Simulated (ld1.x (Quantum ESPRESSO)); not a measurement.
## Pseudopotential generation for carbon: TM, PBE, scalar-relativistic.

| Item | Value |
| --- | --- |
| Element | carbon (C) |
| Generator | ld1.x (Quantum ESPRESSO) 7.5 |
| Type | norm-conserving Troullier–Martins (Kleinman–Bylander form) |
| Functional | PBE |
| Relativity | scalar-relativistic |
| Frozen core | [He] |
| Valence charge | 4 |
| Reference configuration | 2s2 2p2 |
| Partial waves | 2s (bound): rc 0.75 bohr; 2p (bound): rc 2.00 bohr; 3d channel at -0.05 Ry: rc 1.42 bohr |
| Local potential | all-electron potential smoothed inside 1.85 bohr (lloc = -1) |
| Core correction | Bessel-smoothed model core, default radius (core density twice the valence density) |

All-electron outer shells of the reference configuration (PBE, scalar-relativistic, ld1.x):

```csv
shell,level (eV),outermost node (bohr),outermost maximum (bohr)
1s,-273.38,–,0.17
2s,-13.75,0.38,1.22
2p,-5.29,–,1.20
```

Q: Estimate the cutoffs (Ry, on a coarse ladder) from which the occupation-weighted sum of valence levels, in a spherical-Bessel basis at the reference potential, stays within 10 and 1 mRy of its value at 400 Ry.

A: 140 Ry and 260 Ry.

Q: What does a ghost test show?

A: No extra level below or beside the all-electron valence levels (s, p, d, f tested).

Q: Which valence shell sets the plane-wave cutoff?

A: 2s: its level needs 230 Ry to come within 1 mRy, against 35 Ry for 2p.

Q: Tests: 2s2 2p1; 2s2 2p0; 2s1 2p0; 2s1 2p2; 2s2 2p1.5; 2s1 2p3; 2s0 2p4. Which has the largest error in its energy relative to the reference configuration, and how large is it?

A: 2s1 2p0, with +488 meV (all-electron minus pseudo) on +83.21 eV.

The calculation behind this needed 0.67 s of wall time on one thread (processor not recorded).
